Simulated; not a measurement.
A nudged elastic band was laid between two geometries of CH3BFS (7 atoms, charge 1, multiplicity 1).

Level of theory: RKS PBE-D4/def2-SVP.

```yaml
movable_images: 7
climbing_image: yes
spring: 5.0 eV/Å²
optimiser: quadratic models (default)
start_path: through a guess of the saddle point
force_threshold: 0.05 eV/Å
iteration_limit: 60
end_points: relaxed
```

Image 0:

```xyz
7
Properties=species:S:1:pos:R:3
C -0.556 1.230 -0.268
S 0.975 0.662 -0.120
B 0.664 -1.244 0.273
F -0.578 -1.606 0.325
H -0.697 2.304 -0.497
H -1.448 0.583 -0.149
H 1.641 -1.930 0.436
```

Image 8:

```xyz
7
Properties=species:S:1:pos:R:3
C -0.557 1.231 -0.269
S 0.974 0.659 -0.127
B 0.664 -1.246 0.273
F -0.579 -1.609 0.323
H -1.450 0.587 -0.145
H -0.694 2.306 -0.497
H 1.642 -1.927 0.441
```

Problem. What changes between the two ends?

Solution. No bond is made or broken. The dihedral H5–C1–S2–B3 goes from -180 to 0°. The two ends are copies of one structure, up to a mirror image or an exchange of like atoms.

Problem. What energy profile does the band end with?

Solution. It converged. The highest image is number 4 of 0 to 8, 1.16 eV above the ends, which have the same energy within 2 meV. A vibrational analysis at the climbing image gives one clearly imaginary mode, 770i cm⁻¹: a first-order saddle point. Limits of this set-up: the dipole of an ion depends on the origin.

```
image  path coordinate (Å)  energy (eV)  dihedral H5–C1–S2–B3 (°)
    0                 0.00         0.00                      -180
    1                 0.54         0.04                      -176
    2                 1.08         0.27                      -156
    3                 1.62         0.74                      -128
    4                 2.16         1.16                       -94
    5                 2.70         0.74                       -58
    6                 3.24         0.26                       -27
    7                 3.78         0.04                        -5
    8                 4.32         0.00                         0
```

Problem. What is the geometry of the highest image?

Solution. 
```xyz
7
Properties=species:S:1:pos:R:3:forces:R:3
C -0.648 1.320 -0.155 0.01 0.02 0.00
S 0.764 0.544 0.283 0.00 -0.01 0.00
B 0.699 -1.383 0.169 0.00 0.01 0.01
F -0.385 -1.944 -0.229 -0.01 -0.01 -0.01
H -0.796 1.684 -1.194 0.00 0.00 -0.01
H -1.406 1.593 0.610 -0.01 -0.01 0.00
H 1.771 -1.813 0.517 0.01 -0.01 0.00
```

Problem. What are the harmonic wavenumbers there?

Solution. 770i, 126, 199, 306, 549, 696, 913, 927, 958, 1049, 1374, 1399, 2658, 3013, 3142 cm⁻¹.

The run took 2.5 min on 1 CPU thread of a shared host.
